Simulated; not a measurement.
Species: neutral hydrogen. Configuration: 2p1 (not the ground configuration). Calculated with a radial shooting solver on a logarithmic mesh with Libxc functionals: non-relativistic Kohn-Sham, LDA (Slater exchange, Perdew-Wang correlation), spin-polarised, spherical densities, point nucleus; open shells are filled with parallel spins first.

Normalised radial functions P(r) = r R(r), r in bohr:

```
   r/bohr * 1s up, o 2p up (the largest magnitude, 0.719, reaches the edge; | marks zero, & curves that meet)
  0.05647 o       *
  0.06316 o        *
  0.07122 o         *
   0.0803 o          *
  0.09053 o           *
   0.1013 o            *
   0.1142 o              *
   0.1287 o                *
   0.1451 o                 *
   0.1623 o                   *
    0.183 o                     *
   0.2064 |o                       *
   0.2327 |o                         *
   0.2603 |o                           *
   0.2935 |o                              *
   0.3309 |o                                 *
   0.3731 | o                                   *
   0.4173 | o                                     *
   0.4705 |  o                                       *
   0.5304 |  o                                          *
   0.5981 |   o                                           *
    0.669 |    o                                             *
   0.7542 |     o                                              *
   0.8504 |      o                                              *
   0.9588 |       o                                              *
    1.072 |         o                                            *
    1.209 |           o                                         *
    1.363 |             o                                      *
    1.537 |               o                                 *
    1.719 |                  o                           *
    1.939 |                    o                     *
    2.186 |                       o              *
    2.464 |                          o     *
    2.756 |                           *o
    3.108 |                      *       o
    3.504 |                 *              o
    3.951 |            *                    o
    4.419 |        *                       o
    4.983 |     *                         o
    5.618 |   *                         o
    6.334 | *                        o
    7.085 |*                     o
    7.988 |*                 o
    9.007 *             o
    10.15 *         o
    11.36 *      o
    12.81 *    o
    14.44 *  o
    16.28 *o
    18.21 *o
    20.53 &
    23.15 &
     26.1 &
    29.19 &
    32.92 &
    37.11 &
    41.84 &
     46.8 &
    52.77 &
     59.5 &
    67.08 &
    75.04 &
     84.6 &
```

1s up (empty): eigenvalue -11.104 eV, 0 radial nodes, <r> = 1.57 bohr, 90 % of the charge inside 2.78 bohr. 2p up: eigenvalue -1.712 eV, 0 radial nodes, <r> = 5.11 bohr, 90 % of the charge inside 8.13 bohr.

Time and hardware: the run behind this took 0.05 s on one thread (processor not recorded).
